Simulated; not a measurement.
Values are calculated unless marked as measured or tabulated.
Dispersion coefficients C6 (hartree bohr^6) between ground-configuration atoms and ions, from the Casimir-Polder integral (3/pi) of alpha_A(iw) alpha_B(iw). Code: a radial shooting solver on a logarithmic mesh with Libxc functionals. Model: scalar-relativistic Kohn-Sham, LDA (Slater exchange, VWN5 correlation), spin-polarised, spherical densities, finite nucleus; open shells are filled with parallel spins first (spin-orbit coupling, left out, can overturn this in heavy ions); Fermi nuclear charge, rms radius of each element as measured or else 0.836 A^(1/3) + 0.57 fm. Response by self-consistent Sternheimer equations with the Hartree and adiabatic LDA kernel, the relativistic mass of each level held fixed and spin-orbit coupling left out. For heavy and open-shell atoms this level of theory can miss by tens of per cent.

\begin{tabular}{lrrrr}
C6 & Ba3+ & Cu & V3+ & Bk2+ \\ \hline
Ba3+ & 52.00 &  &  &  \\
Cu & 94.73 & 249.5 &  &  \\
V3+ & 17.20 & 28.81 & 5.916 &  \\
Bk2+ & 66.76 & 124.7 & 22.27 & 86.42 \\
\end{tabular}

Static polarisabilities (bohr^3): Ba3+ ([Kr] 4d10 5s2 5p5) 8.261, Cu ([Ar] 3d10 4s1) 39.09, V3+ ([Ar] 3d2) 2.304, Bk2+ ([Rn] 5f9) 12.24. The combination rule 2 Ca Cb / ((alpha_b/alpha_a) Ca + (alpha_a/alpha_b) Cb) gives 21.43 for V3+-Bk2+, against 22.27 from the integral.

Time and hardware: 4 timed runs behind this took 1.2 to 4.3 s of wall time each, on one thread (processor not recorded).
